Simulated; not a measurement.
The numbers below are computed, except where a source is named.
All-electron atom: Ts in [Rn] 5f14 6d10 7s2 7p5 (a chosen configuration; the ground configuration is not known). Code: a radial shooting solver on a logarithmic mesh with Libxc functionals. Model: scalar-relativistic Kohn-Sham, MS2 meta-GGA, spin-polarised, spherical densities, finite nucleus; open shells are filled with parallel spins first (spin-orbit coupling, left out, can overturn this in heavy ions); meta-GGA in the generalised Kohn-Sham scheme; Fermi nuclear charge, rms radius 6.13 fm (estimated from 0.836 A^(1/3) + 0.57 fm).

Normalised radial functions P(r) = r R(r), r in bohr:

```
   r/bohr * 6p down, o 7s up, + 7p down (the largest magnitude, 1.2, reaches the edge; | marks zero, & curves that meet)
 0.001307                             & o
 0.001785                             & o
 0.002458                             +*o
 0.003386                             +*o
 0.004625                             |+&
  0.00637                             |&*
 0.008772                             o+  *
  0.01198                            o| +  *
   0.0165                           o | +   *
  0.02273                          o  | +   *
  0.03105                           o |+  *
  0.04276                             &
  0.05888                       *   + |  o
  0.08044                     *    +  |   o
   0.1108                          * &|
   0.1526                        o    |  +    *
   0.2084                          o  |  +      *
    0.287                         *  +|     o
   0.3921             *          +    |    o
     0.54                       o *   +
   0.7436                   o         |      +            *
    1.016                             |  o +                     *
    1.399                        +    |               *o
    1.927               +             |    *             o
    2.632              +              |*         o
    3.625                  +          *   o
    4.992                        +    *o
    6.819                           + &
    9.391                             &
```

6p down: eigenvalue -103.12 eV, 4 radial nodes at r = 0.0425, 0.120, 0.268, 0.566 bohr, <r> = 1.02 bohr, 90 % of the charge inside 1.45 bohr. 7s up: eigenvalue -24.685 eV, 6 radial nodes at r = 0.00897, 0.0406, 0.107, 0.230, 0.462, 0.962 bohr, <r> = 1.88 bohr, 90 % of the charge inside 2.70 bohr. 7p down: eigenvalue -5.872 eV, 5 radial nodes at r = 0.0425, 0.120, 0.266, 0.549, 1.22 bohr, <r> = 2.86 bohr, 90 % of the charge inside 4.26 bohr.

The calculation behind this needed 0.27 s on one thread (processor not recorded).
